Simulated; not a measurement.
The numbers below are computed, except where a source is named.
Excited configurations of the radon ion Rn3+: one electron is placed in a higher orbital outside [Hg] 6p2. The ground configuration is [Hg] 6p3. Code: a radial shooting solver on a logarithmic mesh with Libxc functionals. Model: scalar-relativistic Kohn-Sham, PBE, spin-polarised, spherical densities, finite nucleus; open shells are filled with parallel spins first (spin-orbit coupling, left out, can overturn this in heavy ions); Fermi nuclear charge, rms radius 5.6915 fm. Excitation = E - E(ground); binding = E(ion) - E, where the ion is the core of charge +4; n* = 4/sqrt(2 binding) in atomic units, and the quantum defect is n - n*.

outer orbital,excitation (eV),binding (eV),n*,quantum defect,eigenvalue (eV)
5f,20.090,20.470,3.261,1.739,-15.904
6d,16.679,23.881,3.019,2.981,-20.357
6f,28.552,12.008,4.258,1.742,-10.346
7s,17.294,23.265,3.059,3.941,-20.593
7p,22.061,18.499,3.430,3.570,-16.394
7d,27.381,13.179,4.064,2.936,-11.671
7f,32.430,8.129,5.175,1.825,-7.122

The Delta-SCF ionisation energy is 40.560 eV (NIST Atomic Spectra Database: 37 eV, theoretical). Self-interaction in the functional shifts the binding energies and quantum defects, so they are the method's values and not measured ones. Open shells are spherical and high-spin; term and fine-structure splittings are not resolved. Spin-orbit splitting is averaged out at the scalar-relativistic level.

Run times: 9 timed runs behind this took 0.29 to 0.37 s of wall time each (median 0.32 s), on one thread (processor not recorded).
